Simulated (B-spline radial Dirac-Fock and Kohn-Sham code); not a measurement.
**How core holes in Sb⁺ decay**

System: the Sb⁺ ion, configuration 1s2 2s2 2p6 3s2 3p6 3d10 4s2 4p6 4d10 5s2 5p2, inside a Watson sphere of charge -1 and radius 2.2 Å (a model of the Madelung potential; inside it an electron's potential energy is raised by 6.5 eV).

The computed values come from a radial atomic solver: independent-particle rates on relativistic LDA orbitals of the hole state (multipoles up to L = 3, Coulomb Auger matrix elements, transition energies from Dirac-Fock).

Partial widths are in eV. Coster-Kronig decay leaves a hole in the same principal shell; its rates are the weakest part of the model, often 1.5 to 2.5 times too large and more for N holes. Holes without an open Auger channel, or with an unreliable SCF state, are not listed.

```csv
hole,radiative,Auger,Coster-Kronig,total,fluorescence yield,lifetime (fs)
K (1s),7.78,1.18,0,8.96,0.868,0.0734
L1 (2s),0.123,1.39,1.60,3.11,0.0395,0.212
L2 (2p1/2),0.203,2.09,0.467,2.76,0.0735,0.238
L3 (2p3/2),0.193,2.34,0,2.54,0.0763,0.260
M1 (3s),0.00285,0.404,10.2,10.6,0.000268,0.0619
M2 (3p1/2),0.00294,0.441,3.94,4.39,0.000671,0.150
M3 (3p3/2),0.00286,0.461,4.65,5.12,0.000559,0.129
M4 (3d3/2),0.000179,0.530,0,0.531,0.000338,1.24
M5 (3d5/2),0.000156,0.540,0,0.540,0.000289,1.22
N1 (4s),7.23e-05,0.0233,3.59,3.61,2.00e-05,0.182
N2 (4p1/2),0.000221,0.00952,23.4,23.5,9.40e-06,0.0281
N3 (4p3/2),0.000184,0.00971,31.1,31.1,5.91e-06,0.0212
N4 (4d3/2),1.08e-06,0.0992,0,0.0992,1.09e-05,6.64
N5 (4d5/2),9.70e-07,0.113,0,0.113,8.58e-06,5.82
```
